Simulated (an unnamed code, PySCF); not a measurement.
Energy difference R1 + R2 → P1, each structure at its B3LYP-D3(BJ)/def2-TZVP stationary point, reached from a drawn start (curvature not checked).
R1, H2O (SMILES O) (charge 0, multiplicity 1, Z-matrix in Å and degrees):
```
O
H 1 0.9627
H 1 0.9627 2 105.24
```
P1, Ge2H8O2 (SMILES [OH][GeH3].[OH][GeH3]) (charge 0, multiplicity 1):
```xyz
12

Ge    -1.790    -0.708     1.025
H     -2.549    -1.957     1.509
H     -1.870    -0.530    -0.490
H     -2.252     0.541     1.793
O     -0.024    -0.973     1.329
H      0.180    -1.191     2.244
Ge     1.519     0.835    -1.646
H      1.692     2.167    -2.389
H      0.451    -0.042    -2.335
H      2.854     0.062    -1.582
O      0.978     1.290    -0.006
H      0.812     0.507     0.547
```
R2, Ge2H6O (SMILES [GeH3][O][GeH3]) (charge 0, multiplicity 1):
```xyz
9

O      0.3660    -0.7397     0.0000
Ge    -1.4171    -0.7549     0.0000
H     -1.8145    -2.2373     0.0000
H     -1.9321    -0.0343    -1.2626
H     -1.9321    -0.0343     1.2626
Ge     1.4593     0.6697     0.0000
H      0.6209     1.9661     0.0000
H      2.3248     0.5823    -1.2683
H      2.3248     0.5823     1.2683
```

P less R. No zero-point or thermal terms; no spin–orbit coupling. One arrangement of each flexible species, with no search for the lowest. No counterpoise correction.

Correlated levels freeze the cores. In cc and def2 sets filled d and f shells under p-block atoms count as core.

The values were computed with the unnamed code with Gaussian orbitals; PySCF for the D3/D4 terms. No computed number here is a measurement.

**Question.** One of these levels gives -9.5 kJ/mol for the reaction energy. Which one is it?
A) B3LYP-D3(BJ)/def2-TZVPPD
B) BLYP/def2-TZVPPD
C) SCS-MP2/aug-cc-pVQZ

**Answer.** C, SCS-MP2/aug-cc-pVQZ. The others give -11.0 (BLYP/def2-TZVPPD), -17.5 (B3LYP-D3(BJ)/def2-TZVPPD)
